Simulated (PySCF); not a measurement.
**Adiabatic ionisation energy: calculation against experiment**

Level of theory: ωB97X-D3(BJ)/ma-def2-SVP single points in PySCF, grid level 2; every species was optimised with PBE0-D3(BJ)/def2-SVP. The prefix ma- adds one diffuse s and one diffuse p function on all atoms but H. Zero-point energies come from unscaled PBE0-D3(BJ)/def2-SVP harmonic frequencies.

```tsv
molecule	computed / eV	measured / eV	difference
c1ccc2cpccc2c1 (C9H7P)	8.22	8.04	0.18
4-fluoroanisole, COc1ccc(F)cc1 (C7H7FO)	8.21	8.26	-0.05
3-fluoroanisole, COc1cccc(F)c1 (C7H7FO)	8.41	8.41	0.00
1,4-diethynylbenzene, C#Cc1ccc(C#C)cc1 (C10H6)	8.49	8.58	-0.09
pentafluorophenol, Oc1c(F)c(F)c(F)c(F)c1F (C6HF5O)	9.36	9.20	0.16
dichlorophenylborane, ClB(Cl)c1ccccc1 (C6H5BCl2)	9.49	9.30	0.19
benzotrifluoride, FC(F)(F)c1ccccc1 (C7H5F3)	9.68	9.69	0.00
CP(C(F)(F)F)C(F)(F)F (C3H3F6P)	10.04	10.20	-0.16
O=C1C(F)=C(F)C(=O)C(F)=C1F (C6F4O2)	10.85	10.70	0.15
```

Measured values: NIST Chemistry WebBook, evaluated or the median of agreeing entries. Mean signed difference 0.04 eV, mean absolute 0.11 eV, over these rows.

Problem. What do calculation and experiment give for `CCC#CC(C)(C)C` (C8H14)?

Solution. Computed 9.01 eV, measured 9.18 eV.

Differences come from unrounded values, so a last digit can differ from that of the printed terms.

Run times: 10 timed runs behind this (inputs of 12 to 22 atoms) needed 36 to 80 min of wall time each (median 53 min), on one thread of various Arm Neoverse and Intel Xeon processors. The hosts were shared, so the times are rough.
